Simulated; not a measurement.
Family: H-ended C [110] rods of face-fused adamantane cages. Gas-phase values, no solvent. Each species was relaxed from one start; no search for lower structures was made at this level. Strings in code marks are SMILES.

Calculation: PBE-D3(BJ)/def2-SVP. All candidates: neutral, multiplicity 1.

- HOMO = -5.96 eV
- LUMO = 0.39 eV
- dipole moment = 0.05 D

Which member has these values?
A) C14H20 rod of 2 cages `C1C2CC3C4CC5CC(C14)C(C2)C3C5`
B) C46H52 rod of 10 cages
C) C30H36 rod of 6 cages `C1C2CC3C4CC56CC78CC9CC%10C%11CC%12%13CC(C2)(C(C14)C5C%12C%107)C3C6C%13C8C%11C9`
D) C18H24 rod of 3 cages `C1C2C3CC4CC2C2C5CC6CC(C15)C3C2(C4)C6`

D, C18H24 rod of 3 cages `C1C2C3CC4CC2C2C5CC6CC(C15)C3C2(C4)C6`. The others give C30H36 rod of 6 cages `C1C2CC3C4CC56CC78CC9CC%10C%11CC%12%13CC(C2)(C(C14)C5C%12C%107)C3C6C%13C8C%11C9`: -5.58 eV, 0.49 eV, 0.00 D; C46H52 rod of 10 cages: -5.37 eV, 0.52 eV, 0.00 D; C14H20 rod of 2 cages `C1C2CC3C4CC5CC(C14)C(C2)C3C5`: -6.18 eV, 0.40 eV, 0.00 D
